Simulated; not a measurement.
Two members of one family (Series BeMeX), computed with an electronic-structure code in the gas phase. The two geometries come from different levels. Binding counts from free atoms in the multiplicity of their measured ground term, without zero-point energy. The structures are stationary points that may keep the symmetry of their start.

First: BeMe(vinyl) (singlet, charge 0, PBE0-D4/def2-TZVP geometry).

```xyz
10

Be   -0.440   -0.238   -0.132
C    -2.066   -0.150    0.281
H    -2.468    0.860    0.154
H    -2.243   -0.437    1.324
H    -2.677   -0.815   -0.339
C     1.184   -0.316   -0.537
C     2.112    0.475    0.013
H     1.563   -1.024   -1.278
H     1.868    1.224    0.765
H     3.167    0.422   -0.251
```

| level | HOMO (eV) | LUMO (eV) | gap (eV) | binding per atom (eV) |
| --- | --- | --- | --- | --- |
| PBE-D4/def2-SVP | -6.64 | -1.58 | 5.06 | 4.05 |
| BLYP-D4/def2-TZVP | -6.51 | -1.53 | 4.98 | 3.95 |
| B3LYP-D4/6-31G | -7.27 | -0.53 | 6.74 | 3.92 |
| ωB97X-V/def2-TZVP | -10.13 | 1.39 | 11.52 | 3.94 |
| ωB97M-V/def2-TZVP | -10.04 | 0.90 | 10.94 | 3.95 |

Second: BeMeEt (singlet, charge 0, PBE-D4/def2-SVP geometry).

```xyz
12

Be   -0.6913   -0.2321   -0.3287
C    -1.4382   -1.3585   -1.3292
H    -1.3491   -2.3969   -0.9359
H    -0.9994   -1.3716   -2.3518
H    -2.5270   -1.1649   -1.4570
C     0.0608    0.9009    0.6757
C     1.5791    0.7366    0.9040
H    -0.4648    0.8970    1.6617
H    -0.1446    1.9209    0.2682
H     1.9986    1.5188    1.5745
H     1.8261   -0.2431    1.3650
H     2.1499    0.7930   -0.0467
```

Task: Estimate how these quantities change from the first to the second (second minus first).

Result: 
| level | Δ HOMO (eV) | Δ LUMO (eV) | Δ gap (eV) | Δ binding per atom (eV) |
| --- | --- | --- | --- | --- |
| PBE-D4/def2-SVP | 0.44 | 1.08 | 0.64 | -0.16 |
| BLYP-D4/def2-TZVP | 0.36 | 0.98 | 0.62 | -0.16 |
| B3LYP-D4/6-31G | 0.16 | 1.04 | 0.88 | -0.13 |
| ωB97X-V/def2-TZVP | 0.13 | 0.00 | -0.14 | -0.14 |
| ωB97M-V/def2-TZVP | 0.19 | -0.09 | -0.28 | -0.14 |

Time and hardware: 14 timed runs behind this (inputs of 10 to 12 atoms) took 0.45 to 29 s of wall time each (median 3.7 s), on 4 threads of Arm Neoverse V2 or Intel Xeon at 2.5 GHz. Of these: B3LYP-D4/6-31G single point (2 runs, 10 to 12 atoms), 0.45 to 2.5 s each; PBE0-D4/def2-TZVP single point (2 runs, 10 to 12 atoms), 1.1 to 4.6 s each; wB97X-V/def2-TZVP single point (2 runs, 10 to 12 atoms), 3.6 to 11 s each; PBE0-D4/def2-TZVP relaxation (10 atoms), 29 s. This isn't a like-for-like benchmark. The hosts were shared, and the program was a development build.
